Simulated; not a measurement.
C2H7BClN can be A, `CNB(C)Cl`, or B, `CC(Cl)BN`.

Calculated with an electronic-structure code (gas phase, PBE0-D4/def2-TZVP geometries, no zero-point term in ΔE). CCSD(T)/CBS is the MP2 limit (def2-TZVPP, def2-QZVPP) plus CCSD(T) − MP2 in def2-TZVPP, frozen cores. DFT in def2-TZVPP. B3LYP here is the variant with VWN-RPA as its local correlation; programs differ in this. Each species was taken in one conformer, which may not be the lowest.

Which isomer does CCSD(T)/CBS put lower? Give the gap. (Best estimate.)

The calculation gave: A, by 121.7 kJ/mol.

Give E(B) − E(A) in kJ/mol with B3LYP-D4, B3LYP, ωB97M-V, PBE0-D4, LDA (SPW92), CCSD/def2-TZVPP, r2SCAN-D4. (Best estimate.)

Computed: B3LYP-D4 122.7, B3LYP 122.9, ωB97M-V 123.3, PBE0-D4 125.5, LDA (SPW92) 127.3, CCSD/def2-TZVPP 123.7, r2SCAN-D4 126.5. None reverses the order clearly.

Does the order hold for the free energy at 298.15 K (harmonic terms from PBE0-D4)? (An estimate is asked.)

The calculation gave: Yes: G(B) − G(A) = +120.3 kJ/mol, for one conformer each.

Largest T1 diagnostic: 0.011.

From PBE to PBE0 (25 % exact exchange), in def2-TZVPP and without D4, E(B) − E(A) moves by +3.4 kJ/mol. At CCSD(T), def2-SVP lies +14.4 kJ/mol from the extrapolated value and def2-TZVPP +0.9 kJ/mol.

Wall-clock times of runs on species here (12 atoms): PBE0-D4/def2-TZVPP single point (2 runs), 2.7 to 2.9 s each; PBE0-D4/def2-TZVP vibrational analysis (2 runs), 2.7 to 2.8 min each. They ran on 4 threads of Arm Neoverse V1 or Arm Neoverse V2 (where recorded). Some hosts were shared, so the times are rough. The program was a development build.
